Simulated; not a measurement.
Reactions of `O=C=[N][SnH3]`.

Calculated with an electronic-structure code (gas phase, PBE0-D4/def2-TZVP geometries, no zero-point term in ΔE). CBS: MP2 limit from def2 TZ/QZ plus the TZ coupled-cluster correction, frozen cores. This one scheme is used for every species, atoms too. No spin–orbit coupling; open shells (•) take unrestricted orbitals. def2 core potentials past Kr. For Sn outer-core shells are correlated without core-valence functions, so the limit isn't a true one: a few kJ/mol of doubt a bond, and 10 to 20 or more in all where bonds break to atoms. One conformer a species, not always the lowest.

```csv
reaction,CCSD/CBS(def2) (kJ/mol),CCSD(T)/CBS(def2) (kJ/mol)
`O=C=[N][SnH3]` + `[OH]`• → `O=C=[N][SnH2]`• + H₂O,-186,-192
`O=C=[N][SnH3]` + `CCO` → `CC[O][SnH3]` + `N=C=O`,33,31
`O=C=[N][SnH3]` + `F[C](F)F`• → `O=C=[N][SnH2]`• + `FC(F)F`,-140,-141
`O=C=[N][SnH3]` + CH₃NH₂ → `C[NH][SnH3]` + `N=C=O`,63,60
`O=C=[N][SnH3]` + `O[SiH2][SiH3]` → `[SiH3][SiH2][O][SnH3]` + `N=C=O`,10,9
`O=C=[N][SnH3]` + `[AlH2][SH]` → `[AlH2][S][SnH3]` + `N=C=O`,-19,-22
`O=C=[N][SnH3]` + `OC(F)(F)F` → `FC(F)(F)[O][SnH3]` + `N=C=O`,8,6
`O=C=[N][SnH3]` + H• → `O=C=[N][SnH2]`• + H₂,-124,-123
`O=C=[N][SnH3]` + H₂S → `[SH][SnH3]` + `N=C=O`,-9,-11
```

Largest T1 diagnostic: 0.018, for `N=C=O`.

Wall-clock times of runs on species here (2 to 12 atoms): PBE0-D4/def2-TZVP relaxation (20 runs), 0.15 to 62 s each; PBE0-D4/def2-TZVP vibrational analysis (19 runs), 0.15 s to 2.9 min each. They ran on 2 to 4 threads of various AMD EPYC, Arm Neoverse and Intel Xeon processors (where recorded). Some hosts were shared, so the times are rough. The program was a development build.
